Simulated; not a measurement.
An input meant for fac-W(N2)3(CO)3 (WC₃N₆O₃) (charge 0, singlet).

```yaml
crystal:
  periodic: [false, false, false]
  atoms:
    - {symbol: W, position_ang: [-0.016093, -0.016272, -0.016390]}
    - {symbol: N, position_ang: [0.001730, 0.006889, 2.108865]}
    - {symbol: N, position_ang: [0.010766, 0.018438, 3.235885]}
    - {symbol: C, position_ang: [-0.022683, -0.028249, -2.038297]}
    - {symbol: O, position_ang: [-0.034279, -0.043187, -3.201094]}
    - {symbol: N, position_ang: [2.108645, 0.024525, 0.021034]}
    - {symbol: N, position_ang: [3.235394, 0.045738, 0.040315]}
    - {symbol: C, position_ang: [-2.037690, -0.044744, -0.041580]}
    - {symbol: O, position_ang: [-3.200174, -0.068903, -0.064010]}
    - {symbol: N, position_ang: [-0.001908, 2.108901, 0.015725]}
    - {symbol: N, position_ang: [0.005000, 3.235874, 0.032157]}
    - {symbol: C, position_ang: [-0.019437, -2.038122, -0.036537]}
    - {symbol: O, position_ang: [-0.029263, -3.200868, -0.056082]}
basis:
  gaussian: {orbitals: def2-TZVPP, fitting: {mean_field: def2-universal-jkfit}}
magnetization: {spin_polarized: true, initial_magnetization: 1}
hamiltonian: {xc: {name: CAM-B3LYP}, dispersion: d4}
scf: {omitted_lower_state_checks: [starts]}
output: {forces: true}
```

```sh
$ dft run in.yaml --threads 2 --pin off --events-out ev --progress --plain --max-ram 32768MiB --backend cuda --devices 0, --max-vram 18GiB
```

Output, abridged:

```
Error: a molecule whose nuclei and cores have a total charge of 98 cannot have a net charge of 0 together with 1 unpaired electrons
```

(1) What is wrong with this run?

## Answers

(1) The number of unpaired electrons doesn't fit the electron count. The input was rejected before any iteration.

The calculation behind this (13 atoms in its input) lasted 0.05 s of wall time on one NVIDIA H100 GPU, with 2 threads of AMD EPYC 7R13. The host and GPU were shared, and the program was a development build.
